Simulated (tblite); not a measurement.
Species: C₈H₉O (doublet state).
Numbering: `[CH2:1][C:2](=[O:3])[C:4]1=[CH:5][CH2:6][CH:7]=[CH:8][CH2:9]1` (hydrogens: H10, H11 on C1; H12 on C5; H13, H14 on C6; H15 on C7; H16 on C8; H17, H18 on C9)

Cartesian coordinates in Å at the GFN2-xTB level; atoms count from 1:
```
atom  x, y, z in Å
C1     2.8471    0.0327   -0.8056
C2     2.0255   -0.2089    0.3141
O3     2.4838   -0.5877    1.4013
C4     0.5493   -0.0889    0.1346
C5    -0.0108    0.7464   -0.7417
C6    -1.4824    0.9617   -0.8579
C7    -2.2722    0.1647    0.1302
C8    -1.7233   -0.6710    0.9956
C9    -0.2547   -0.9074    1.0970
H10    3.9020   -0.1619   -0.7183
H11    2.4469    0.2178   -1.7842
H12    0.5992    1.3469   -1.4029
H13   -1.7074    2.0289   -0.7354
H14   -1.7999    0.7078   -1.8783
H15   -3.3428    0.3121    0.1037
H16   -2.3378   -1.2296    1.6878
H17    0.1032   -0.6869    2.1104
H18   -0.0345   -1.9704    0.9379
```

Computed values, GFN2-xTB/tblite, gas phase, harmonic and unscaled. Errors from tens to a few hundred cm⁻¹ against measured bands are possible. One conformer, not necessarily the lowest. Open shells enter through the occupations alone, without spin polarisation, and single modes of such species can be off by tens of per cent.

Harmonic wavenumbers (cm⁻¹): 43.4, 62.0, 161.7, 193.7, 325.3, 344.6, 358.0, 401.9, 471.7, 522.8, 568.9, 583.9, 682.7, 720.6, 739.6, 817.7, 906.3, 922.8, 924.4, 952.1, 954.6, 983.2, 1006.8, 1073.4, 1108.4, 1129.8, 1147.5, 1184.1, 1241.3, 1271.3, 1332.1, 1348.6, 1354.8, 1397.6, 1428.0, 1438.9, 1526.6, 1677.8, 1726.7, 2878.4, 2897.8, 2920.1, 2937.4, 3059.5, 3061.5, 3076.3, 3114.6, 3164.6.

A = 3518, B = 1198, C = 923.7 MHz; mass 121.065 u (most abundant isotopes); point group C1, symmetry number 1; spin multiplicity 2.

Problem. What is the zero-point energy?

Solution. Half the sum of the wavenumbers: 31073 cm⁻¹ = 88.84 kcal/mol.

Problem. Entropy at 350 K, 1 bar (ideal gas, RRHO, classical rotation)?

Solution. Translation 41.11, rotation 29.28, vibration 28.22, spin (R ln 2) 1.38: S = 100.0 cal/(mol K).

Problem. And Cp and H(350 K) − H(0)?

Solution. Cp = 40.47 cal/(mol K), of which vibrations give 32.52 (their classical limit is 48 R = 95.4); H(350 K) − H(0) = 8.08 kcal/mol without the zero-point energy, 5.30 from vibrations.

Problem. What must be added to the electronic energy to get the Gibbs energy at 350 K and 1 bar?

Solution. ZPE + [H(350 K) − H(0)] − T·S = 88.84 + 8.08 − 35.00 = 61.92 kcal/mol.

Problem. Blend soft modes into free rotors: weight 1/[1 + (100 cm⁻¹/ν̃)⁴] for the oscillator and the rest for a rotor with moment μB/(μ + B), μ = h/(8π²ν), B = 10⁻⁴⁴ kg m². What vibrational entropy results?

Solution. 25.61 cal/(mol K) in place of 28.22, which changes −T·S at 350 K by +0.92 kcal/mol.

Problem. How do the functions run with temperature in this model?

Solution. 
| T (K) | S (cal/(mol K)) | Cp (cal/(mol K)) | H − H(0) (kcal/mol) | G − H(0) (kcal/mol) | ln q(vib) |
| --- | --- | --- | --- | --- | --- |
| 50 | 59.2 | 11.9 | 0.49 | -2.47 | 0.54 |
| 100 | 68.6 | 15.6 | 1.18 | -5.68 | 1.49 |
| 298.15 | 93.9 | 35.1 | 6.12 | -21.89 | 5.47 |
| 373.15 | 102.7 | 42.8 | 9.04 | -29.26 | 7.09 |
| 500 | 116.8 | 53.9 | 15.20 | -43.19 | 9.93 |
| 750 | 141.7 | 68.9 | 30.71 | -75.59 | 15.55 |
| 1000 | 163.0 | 78.4 | 49.21 | -113.74 | 20.92 |

q(vib) and H(0) count from the zero-point level.

Problem. Which modes carry the vibrational entropy at 350 K?

Solution. 43.4 cm⁻¹: 5.42; 62.0 cm⁻¹: 4.71; 161.7 cm⁻¹: 2.83; 193.7 cm⁻¹: 2.49; 325.3 cm⁻¹: 1.55; 344.6 cm⁻¹: 1.45 cal/(mol K); the other 42 give 9.77 together.

Hindered rotation and anharmonicity are outside this model. Other conformers, if any are populated, would add a mixing term that is left out. The structure is chiral; the term R ln 2 for an equal mix with its mirror image is left out.

Cost: the GFN2-xTB harmonic vibrations run behind this (18 atoms in its input) needed 0.65 s on one thread of Arm Neoverse V1. The host was shared with other jobs, which can slow a run.
